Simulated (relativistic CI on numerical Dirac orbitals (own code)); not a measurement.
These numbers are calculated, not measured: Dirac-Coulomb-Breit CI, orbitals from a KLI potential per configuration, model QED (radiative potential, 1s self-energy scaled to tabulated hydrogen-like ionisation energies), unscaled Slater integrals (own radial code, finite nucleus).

Configurations in the expansion (outside the closed core [Kr]): 4d¹⁰4f¹⁴5s, 4d¹⁰4f¹⁴5p, 4d¹⁰4f¹⁴5d, 4d¹⁰4f¹³5s², 4d¹⁰4f¹⁴5f, 4d¹⁰4f¹⁴5g, 4d¹⁰4f¹³5s5p, 4d¹⁰4f¹⁴6s, 4d¹⁰4f¹³5s5d, 4d⁹4f¹⁴5s², 4d¹⁰4f¹⁴6p, 4d¹⁰4f¹³5s5f, 4d¹⁰4f¹⁴6d, 4d⁹4f¹⁴5s5p, 4d¹⁰4f¹³5s6s, 4d¹⁰4f¹⁴6f, 4d¹⁰4f¹³5s5g. Double excitations out of closed p, d and f shells are left out; levels of such configurations are missing from the list, as are those of other unlisted configurations, and high levels can miss mixing partners.

At this charge energies of transitions that change n are usually good to better than 1 %, and those within a shell (Δn = 0) to a few per cent.

Outline of the computed level scheme of Bh XLVII. Lowest level of each configuration: 4d¹⁰4f¹⁴5s ²S1/2 at 0.000 eV; 4d¹⁰4f¹⁴5p ²P°1/2 at 101.865 eV; 4d¹⁰4f¹³5s² ²F°7/2 at 341.426 eV; 4d¹⁰4f¹³5s5p ⁴D7/2 at 431.807 eV; 4d¹⁰4f¹⁴5d ²D3/2 at 461.205 eV; 4d¹⁰4f¹⁴5f ²F°5/2 at 685.457 eV; 4d¹⁰4f¹³5s5d ⁴P°5/2 at 796.003 eV; 4d¹⁰4f¹⁴6s ²S1/2 at 812.649 eV; 4d⁹4f¹⁴5s² ²D5/2 at 828.033 eV.

Some strong electric-dipole decays among the lowest 45 levels: 4d¹⁰4f¹⁴6s ²S1/2 → 4d¹⁰4f¹⁴5p ²P°3/2 (6.8e+12 s⁻¹); 4d⁹4f¹⁴5s² ²D5/2 → 4d¹⁰4f¹³5s² ²F°7/2 (5.3e+12 s⁻¹); 4d¹⁰4f¹³5s5d ²H°11/2 → 4d¹⁰4f¹³5s5p ²G9/2 (3.6e+12 s⁻¹); 4d¹⁰4f¹⁴5d ²D3/2 → 4d¹⁰4f¹⁴5p ²P°1/2 (3.5e+12 s⁻¹); 4d¹⁰4f¹³5s5p ²F5/2 → 4d¹⁰4f¹³5s² ²F°5/2 (3.3e+12 s⁻¹); 4d¹⁰4f¹³5s5p ²F7/2 → 4d¹⁰4f¹³5s² ²F°7/2 (3.3e+12 s⁻¹); 4d¹⁰4f¹³5s5p ²G9/2 → 4d¹⁰4f¹³5s² ²F°7/2 (3.2e+12 s⁻¹); 4d¹⁰4f¹³5s5p ²G7/2 → 4d¹⁰4f¹³5s² ²F°5/2 (3.1e+12 s⁻¹).

LS names give the leading component of a level, which can be under half, so a name can repeat, a term be missing and a line seem to break the LS rules.

Cost: the run behind this needed 0.95 s (wall time) on one thread of Intel Xeon 6975P-C (Granite Rapids). The host was shared, so the time is rough.
